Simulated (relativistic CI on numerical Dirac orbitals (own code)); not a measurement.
# Po LXII: sensitivity of the levels to the model

Base calculation: Dirac-Coulomb-Breit CI, separate exchange-only KLI orbitals for each configuration, model QED, unscaled Slater integrals.

CI space (outside the closed core [Ne]): 3s2 3p6 3d5, 3s2 3p5 3d6, 3s2 3p4 3d7, 3s 3p6 3d6, 3p6 3d7, 3s 3p5 3d7, 3s2 3p6 3d4 4s, 3s2 3p6 3d4 4p, 3s2 3p4 3d6 4s, 3s2 3p6 3d4 4d, 3s2 3p4 3d6 4p, 3s2 3p5 3d5 4s, 3s2 3p6 3d4 4f, 3s 3p5 3d6 4s, 3s2 3p5 3d5 4p, 3s 3p5 3d6 4p, 3s2 3p6 3d3 4s2, 3s 3p6 3d5 4s, 3s2 3p6 3d3 4s 4p, 3p6 3d6 4p. Levels of other configurations are missing.

Variants: (1) configuration mixing switched off. Shifts of the energy above 3s2 3p6 3d5 2D_5/2, in eV, for the lowest level and the first level of each name with at least 55 % of one term (blank where a level changes its place among those of its configuration and J or its character, or is not in the variant):

```tsv
Level	Base	Δ(1)
3s2 3p6 3d5 2D_5/2	0.000	0.000
3s2 3p6 3d5 2D_3/2	169.077	+0.729
3s2 3p6 3d5 4G_9/2	254.987	-1.804
3s2 3p6 3d5 2I_13/2	258.188	-2.705
3s2 3p6 3d5 4D_1/2	261.837	-0.841
3s2 3p6 3d5 2G_7/2	273.023	-1.056
3s2 3p6 3d5 4F_5/2	275.915	-0.422
3s2 3p6 3d5 2P_3/2	312.960	+0.516
3s2 3p5 3d6 4H°_13/2	619.506	-3.357
3s2 3p5 3d6 4I°_15/2	629.042	-3.616
```

At this charge energies of transitions that change n are usually good to better than 1 %, and those within a shell (Δn = 0) to a few per cent.

Ionisation energy from one configuration of each of the two ions, the ground ones as tabulated or assumed: base 6557.05 eV. The NIST ASD value (theoretical) is 6557 ± 12 eV.

LS names give the leading component of a level, which can be under half, so a name can repeat, a term be missing and a line seem to break the LS rules.

Timing: of two timed runs behind this, the shorter needed 10 s of wall time and the longer 11 s, on one thread (processor not recorded).
